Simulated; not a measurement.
Reaction (formal exchange of groups at a Ga–C bond): `N#[C][GaH][OH]` + `[CH3][AlH2]` → `[OH][GaH][CH2][AlH2]` + `C#N`

Program: an electronic-structure code. Geometries: PBE0-D4/def2-TZVP. ΔE: electronic, gas phase. CCSD(T)/CBS adds triple-zeta CCSD(T) − MP2 to the extrapolated MP2 energy (def2 sets, frozen cores). This one scheme is used for every species. For Ga outer-core shells are correlated without core-valence functions, which leaves a few kJ/mol of doubt a bond. Scalar relativity is left out up to krypton. One conformer a species, not always the lowest.

```tsv
species	SCS-MP2/def2-TZVPP energy (Eh)
`N#[C][GaH][OH]`	-2092.46671
`[CH3][AlH2]`	-282.98918
`[OH][GaH][CH2][AlH2]`	-2282.19162
`C#N`	-93.25074
```

(1) Work out ΔE.

Largest T1 diagnostic among the species: 0.015.

## Answers

(1) ΔE = (-2282.19162) + (-93.25074) − (-2092.46671) − (-282.98918) = 0.01353 Eh = +8.5 kcal/mol. CCSD(T)/CBS gives +6.3 kcal/mol.

In def2-TZVPP, CCSD(T) changes the Hartree–Fock value by −4.2 kcal/mol (the triples alone add −0.5 kcal/mol) and MP2 changes it by −4.5 kcal/mol. The D4 term adds −1.2 kcal/mol with B3LYP and −0.7 kcal/mol with PBE0; it sums over pairs of atoms, weighted by their polarisabilities, and B3LYP, whose exchange is more repulsive, gets the larger term.

B3LYP here is the variant with VWN-RPA as its local correlation; programs differ in this.

Wall times of runs on species here (3 to 10 atoms): PBE0-D4/def2-TZVPP single point (4 runs), 0.3 to 5 s each; CCSD(T)/def2-TZVPP single point (4 runs), 0.6 s to 3.2 min each. They ran on 2 to 4 threads of AMD EPYC 7R43 or Arm Neoverse N1 (where recorded). Some hosts were shared, so the times are rough. The program was a development build.
